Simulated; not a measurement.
Values are calculated unless marked as measured or tabulated.
Ac13+, 76 electrons, occupied as [Kr] 4d10 4f14 5s2 5p(1/2: 1, 3/2: 4) 5d(3/2: 4, 5/2: 5) (not the ground configuration).

Level of theory: Dirac Kohn-Sham, PBE, spin-unpolarised, spherical densities, finite nucleus; Fermi nuclear charge, rms radius 5.6697 fm (a radial shooting solver on a logarithmic mesh with Libxc functionals).

Energy parts (eV):
part                       energy
total                  -699894.12
kinetic                 841939.39
electron-nucleus      -1776456.86
Hartree                 246669.52
exchange-correlation    -12046.16

Orbitals (lengths in bohr, moments of r in powers of bohr; <r^-3> diverges for s and p1/2; r(90%) holds 90 % of the orbital's charge):
orbital  occ.  eigenvalue (eV)      <r^2>  <r^-3>  r(90%)       <r^4>
1s1/2       2        -106977.4  0.0002874       -  0.0265   2.337e-07
2s1/2       2        -19905.51   0.004257       -  0.0938  0.00003223
2p1/2       2        -19197.32   0.002950       -  0.0815  0.00001858
2p3/2       4        -15947.24   0.004119   31340  0.0945  0.00003334
3s1/2       2        -5122.696    0.02751       -   0.228    0.001149
3p1/2       2        -4797.527    0.02478       -   0.220   0.0009792
3p3/2       4        -4055.232    0.03096    7664   0.244    0.001501
3d3/2       4        -3528.191    0.02333    1359   0.219   0.0009589
3d5/2       6        -3374.982    0.02499    1065   0.226    0.001085
4s1/2       2        -1430.595     0.1286       -   0.483     0.02372
4p1/2       2        -1284.889     0.1287       -   0.487     0.02434
4p3/2       4        -1094.309     0.1570    1987   0.537     0.03600
4d3/2       4        -858.7921     0.1579   327.8   0.549     0.03857
4d5/2       6        -823.3710     0.1670   250.5   0.564     0.04306
4f5/2       6        -514.7455     0.1642   60.37   0.582     0.04863
4f7/2       8        -505.7762     0.1688   56.75   0.590     0.05130
5s1/2       2        -463.7420     0.5537       -   0.992      0.4266
5p1/2       1        -407.7769     0.6011       -    1.04      0.5097
5p3/2       4        -362.5325     0.7218   474.8    1.14      0.7313
5d3/2       4        -278.2524     0.8838   67.33    1.27       1.129
5d5/2       5        -271.0458     0.9274   51.48    1.30       1.241

The highest occupied level is 5d5/2 at -271.05 eV. The density falls to 0.001 e/bohr^3 at r = 2.11 bohr. The electron density at the nucleus is 4.844e+06 e/bohr^3. Summed over all electrons, <r^2> = 18.38 bohr^2, which gives a Langevin (diamagnetic) susceptibility term of -14.6 x 10^-6 cm^3/mol.

Cost: the run behind this took 0.16 s on one thread (processor not recorded).
